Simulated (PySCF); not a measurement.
Isomers of C2H3AgClN (singlet state). Computed, not measured: PBE0-D3(BJ)/def2-SVP geometry optimisation, gas phase, def2 core potentials past Kr (PySCF 2.14.0). Energies are electronic, without zero-point or thermal terms, for one conformer each. No frequencies were run at this level. Point groups hold within 0.08 Å.

Question: Rank from lowest to highest electronic energy at this level (kcal/mol).
A. `C[N+]#[C-]->[Ag][Cl]` (Ag(CNMe)Cl)
B. Ag(NCMe)Cl (`CC#[N]->[Ag][Cl]`)

Answer: B (0.0), A (11.9).

```tsv
SMILES	E (Eh)	E rel (kcal/mol)	dipole (D)	point group	A, B, C (MHz)
CC#[N]->[Ag][Cl]	-739.42631	0.0	11.67	C3v	156274, 731.0, 731.0
C[N+]#[C-]->[Ag][Cl]	-739.40727	11.9	11.04	C3v	156120, 740.4, 740.4
```

Question: How do the relative energies change in single points at PBE0/pcSseg-1 (def2-TZVP on Ag) (no added dispersion term) on the same geometries?

Answer: 
```tsv
SMILES	PBE0-D3(BJ)/def2-SVP (kcal/mol)	PBE0/pcSseg-1 (def2-TZVP on Ag) (kcal/mol)	shift
CC#[N]->[Ag][Cl]	0.0	0.0	0.0
C[N+]#[C-]->[Ag][Cl]	11.9	12.3	+0.4
```

Each column counts from its own lowest isomer. The order is unchanged; the largest shift is 0.4 kcal/mol.

Wall-clock times with 8 atoms in the input: PBE0/pcSseg-1 Ag:def2-TZVP NMR shielding (2 runs), 7.2 to 9.4 s each; PBE0-D3(BJ)/def2-SVP geometry optimisation (2 runs), 13 to 19 s each. They ran on one thread (processor not recorded). Each time covers all that its run computed.
